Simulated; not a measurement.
Calculated with an electronic-structure code (gas phase, PBE0-D4/def2-TZVP geometries, no zero-point term in ΔE). CBS: MP2 limit from def2 TZ/QZ plus the TZ coupled-cluster correction, frozen cores. DFT in def2-TZVPP. For Ge outer-core shells are correlated without core-valence functions, which leaves a few kJ/mol of doubt a bond. Scalar relativity is left out up to krypton. One conformer a species, not always the lowest.

Consider the ligand exchange at the Si–N bond: `CC[N]([GeH3])[SiH](C)C` + `BNC(C)C` → `BN(C(C)C)[SiH](C)C` + `CC[NH][GeH3]`.

`CC[N]([GeH3])[SiH](C)C`:

Z-matrix (Å, degrees):
```
C
C 1 1.519
H 1 1.093 2 111.0
H 1 1.092 2 110.5 3 120.5
H 1 1.094 2 111.1 3 -119.8
N 2 1.460 1 113.5 3 -178.8
H 2 1.098 1 109.5 3 57.7
H 2 1.097 1 108.9 3 -57.3
Si 6 1.727 2 117.7 1 103.7
Ge 6 1.837 2 116.8 1 -72.5
C 9 1.871 6 111.9 2 73.7
C 9 1.869 6 110.2 2 -163.3
H 9 1.497 6 108.0 2 -44.1
H 10 1.541 6 106.5 2 -29.2
H 10 1.537 6 109.3 2 -148.7
H 10 1.544 6 112.8 2 90.2
H 11 1.094 9 110.9 6 -175.3
H 11 1.093 9 110.8 6 64.5
H 11 1.093 9 111.3 6 -55.4
H 12 1.093 9 111.8 6 55.2
H 12 1.093 9 111.9 6 -66.4
H 12 1.093 9 109.4 6 174.4
```

`BNC(C)C`:

```xyz
15

B     1.248    0.148   -1.914
N     0.847    0.347   -0.606
C    -0.324   -0.205    0.052
C     0.080   -1.083    1.226
C    -1.273    0.902    0.484
H     0.583   -0.553   -2.624
H     2.246    0.683   -2.301
H     1.402    0.937   -0.001
H    -0.824   -0.826   -0.697
H    -0.798   -1.524    1.704
H     0.740   -1.888    0.900
H     0.610   -0.495    1.983
H    -1.576    1.508   -0.371
H    -2.169    0.487    0.952
H    -0.791    1.561    1.214
```

`BN(C(C)C)[SiH](C)C`:

Cartesian coordinates in Å:
```
B -1.224 0.009 1.833
N -0.428 0.083 0.690
C -0.297 -1.055 -0.242
C 0.343 -2.254 0.437
C -1.631 -1.402 -0.881
Si 0.479 1.528 0.270
C 2.307 1.143 0.223
C -0.084 2.175 -1.391
H -1.295 0.961 2.556
H -1.830 -0.993 2.094
H 0.378 -0.739 -1.048
H -0.295 -2.620 1.245
H 1.313 -1.988 0.862
H 0.490 -3.067 -0.278
H -1.509 -2.204 -1.613
H -2.056 -0.534 -1.388
H -2.342 -1.736 -0.122
H 0.201 2.535 1.325
H 2.879 2.039 -0.034
H 2.544 0.377 -0.520
H 2.655 0.790 1.197
H 0.078 1.447 -2.190
H -1.147 2.426 -1.371
H 0.471 3.081 -1.654
```

`CC[NH][GeH3]`:

Cartesian coordinates in Å:
```
C -0.935 -1.036 -1.454
C 0.151 -0.564 -0.508
N -0.358 0.425 0.427
Ge 0.847 1.331 1.480
H -1.746 -1.523 -0.903
H -0.542 -1.758 -2.173
H -1.360 -0.191 -2.000
H 0.956 -0.097 -1.086
H 0.601 -1.437 -0.008
H -1.143 0.062 0.952
H 0.037 2.242 2.414
H 1.743 2.150 0.536
H 1.749 0.396 2.323
```

| level | ΔE (kJ/mol) |
| --- | --- |
| BHLYP | 23.8 |
| CAM-B3LYP | 23.8 |
| HF/def2-TZVPP | 24.1 |
| CCSD/CBS(def2) | 22.7 |

What does CCSD(T)/CBS give? (An estimate is asked.)

The calculation gave: +22.2 kJ/mol. The listed levels differ from it by 1.6, 1.6, 1.9, 0.5 kJ/mol.

Largest T1 diagnostic among the species: 0.011.

At CCSD(T), def2-SVP lies +3.4 kJ/mol from the extrapolated value and def2-TZVPP +0.3 kJ/mol. Leaving LDA and LC-ωPBE aside and taking each functional with its dispersion term where it has one, the values, not all of them listed here, spread over 4.4 kJ/mol, from revPBE-D4 to BHLYP-D4.

CCSD(T)/CBS has its own doubt, a few kJ/mol and more with outer-core shells, so smaller differences from it don't rank the levels.

Wall-clock times of runs on species here (13 to 24 atoms): PBE0-D4/def2-TZVPP single point (4 runs), 2.7 to 24 s each on 2 to 5 threads, plus one NVIDIA H100 GPU for 2 of the runs; BHLYP-D4/def2-TZVPP single point (4 runs), 2.8 to 56 s each on 2 to 5 threads, plus one NVIDIA H100 GPU for 2 of the runs; revPBE-D4/def2-TZVPP single point (4 runs), 2.3 to 14 s each on 2 to 5 threads, plus one NVIDIA H100 GPU for 2 of the runs; PBE-D4/def2-TZVPP single point (4 runs), 2.5 to 13 s each on 2 to 5 threads, plus one NVIDIA H100 GPU for 2 of the runs; PBE0-D4/def2-TZVP relaxation (4 runs), 14 to 62 s each on 2 to 5 threads, plus one NVIDIA H100 GPU for 3 of the runs; PBE0-D4/def2-TZVP vibrational analysis (2 runs), 75 s to 2.9 min each on 2 to 4 threads, plus one NVIDIA H100 GPU for one of the runs. They ran on AMD EPYC 7R13 or Arm Neoverse V2. The hosts and some GPUs were shared with other jobs. The program was a development build.
